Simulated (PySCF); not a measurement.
Give a PBE0-D3(BJ)/def2-SVP geometry of `FB(NC)C`.

```xyz
12
C2H7BFN angstrom
C      1.5647    0.1024   -0.5814
N      0.8343   -0.2668    0.5999
B     -0.5479   -0.2558    0.8223
C     -1.6588    0.1765   -0.2005
F     -0.9463   -0.6629    2.0461
H      0.8716    0.4519   -1.3578
H      2.2818    0.9186   -0.3876
H      2.1318   -0.7454   -1.0036
H      1.4101   -0.5787    1.3752
H     -2.3247   -0.6782   -0.4046
H     -2.2920    0.9556    0.2551
H     -1.2878    0.5562   -1.1621
```

Any rigid rotation of these coordinates is as good. Atoms count from 1 in this order. Of the pairs four or more bonds apart, H6···H12 is among the closest relative to their van der Waals radii: 2.17 Å, 90 % of the sum of Bondi's values. The 5 heavy atoms lie in one plane (0.000 Å rms). B3 (three-coordinate boron) is planar (angles 126.7°, 117.7° and 115.7°, sum 360.0°, 0.00 Å off the plane of its three neighbours). N2 (boron-bound nitrogen) is planar (angles 129.1°, 116.2° and 114.7°, sum 360.0°, 0.00 Å off the plane of its three neighbours).

Bonds between heavy atoms (Å): C1–N2 1.437, N2–B3 1.400, B3–C4 1.571, B3–F5 1.350.

Computed with PBE0-D3(BJ)/def2-SVP geometry optimisation, gas phase in PySCF.

Point group: near Cs, missed by 0.12 Å at most; the miss may be what the optimiser left on a soft mode. PBE0-D3(BJ)/def2-SVP frequencies: not computed here. The numbers are those of one conformer (C1–N2–B3–C4 0°).

On one thread, Arm Neoverse V1 (aarch64) (shared host), this took 43 s and 0.43 GiB of memory at its peak. These figures are those of the optimisation.
